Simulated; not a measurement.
Input (PBE0/def2-TZVP):

Input:
```yaml
crystal:
  periodic: [false, false, false]
  atoms:
    - {symbol: Rb, position_ang: [-0.00000000, -0.00000000, -0.90239267]}
    - {symbol: Cl, position_ang: [0.00000000, 0.00000000, 1.96403109]}
basis:
  gaussian:
    orbitals: def2-TZVP
hamiltonian:
  xc: {name: PBE0}
```

Output:

```
WARN dft: RAYON_NUM_THREADS=1 ignored (pool sized by the plan → 1); use --threads N
Functional definition: PBE0
integrals: 0.02 GiB planned
592 factors; their error is unknown
mean field: 0.16 GiB planned
mean field evaluation 1: about -13174.8060 eV, gradient 2.4e1 eV
mean field evaluation 2: about -13173.1747 eV, gradient 3.5e1 eV
mean field evaluation 4: about -13176.5610 eV, gradient 8.3e-1 eV
mean field evaluation 8: about -13176.6018 eV, gradient 3.3e-3 eV
mean field -13176.60180382 eV, -484.2311848690 hartree, gradient 6.2e-5 eV, S^2 0.000000; 0 other end points of the search recorded, 0 dependent functions left out
reference -13176.60186274 eV, -484.2311870343 hartree; 13, 13 occupied and 57, 57 virtual orbitals, 592 factors
Total energy: -13176.60186274 eV, -484.2311870343 hartree
```
